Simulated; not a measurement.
Reactions of `C[CH2][Al]([Cl])[Cl]`.

Gas-phase electronic energies from the program, PBE0-D4/def2-TZVP geometries. CBS: MP2 limit from def2 TZ/QZ plus the TZ coupled-cluster correction, frozen cores. This one scheme is used for every species. Functionals use def2-TZVPP. Elements past krypton have def2 core potentials. For As, Ge, I outer-core shells are correlated without core-valence functions, which leaves a few kJ/mol of doubt a bond. Scalar relativity is left out up to krypton. One conformer a species, not always the lowest.

```csv
reaction,ωB97X-V (kJ/mol),ωB97M-V (kJ/mol),CCSD/CBS(def2) (kJ/mol),PBE-D4 (kJ/mol),CCSD(T)/CBS(def2) (kJ/mol)
`C[CH2][Al]([Cl])[Cl]` + HI → `[Cl][Al]([Cl])[I]` + `CC`,-146,-144,-153,-143,-152
`C[CH2][Al]([Cl])[Cl]` + `[SiH3]SS` → `CCSS[SiH3]` + `[Cl][AlH][Cl]`,23,26,25,23,23
`C[CH2][Al]([Cl])[Cl]` + `CCO` → `CC[O][Al]([Cl])[Cl]` + `CC`,-138,-135,-140,-126,-138
`C[CH2][Al]([Cl])[Cl]` + `N[AsH2]` → `CC[AsH]N` + `[Cl][AlH][Cl]`,17,19,15,20,14
`C[CH2][Al]([Cl])[Cl]` + `C=C=C[SiH3]` → `[SiH3][Al]([Cl])[Cl]` + `C=C=CCC`,26,36,28,19,28
`C[CH2][Al]([Cl])[Cl]` + `[OH][Ge]([OH])([Cl])[Cl]` → `C[O][Ge]([OH])([Cl])[Cl]` + `[CH3][Al]([Cl])[Cl]`,32,35,37,36,37
`C[CH2][Al]([Cl])[Cl]` + H–F → `[F][Al]([Cl])[Cl]` + `CC`,-180,-177,-181,-167,-177
`C[CH2][Al]([Cl])[Cl]` + `NB1[SiH2]S1` → `C[SiH]1SB1N` + `[CH3][Al]([Cl])[Cl]`,-60,-62,-61,-61,-61
```

Largest T1 diagnostic: 0.014, for `NB1[SiH2]S1`.

Wall times of runs on species here (2 to 13 atoms): PBE-D4/def2-TZVPP single point (21 runs), 0.2 to 12 s each on 2 to 4 threads, plus one NVIDIA H100 GPU for one of the runs; PBE0-D4/def2-TZVP vibrational analysis (19 runs), 1.2 s to 9.5 min each on 2 to 4 threads. They ran on various AMD EPYC, Arm Neoverse and Intel Xeon processors (where recorded). Some hosts and some GPUs were shared, and the program was a development build.
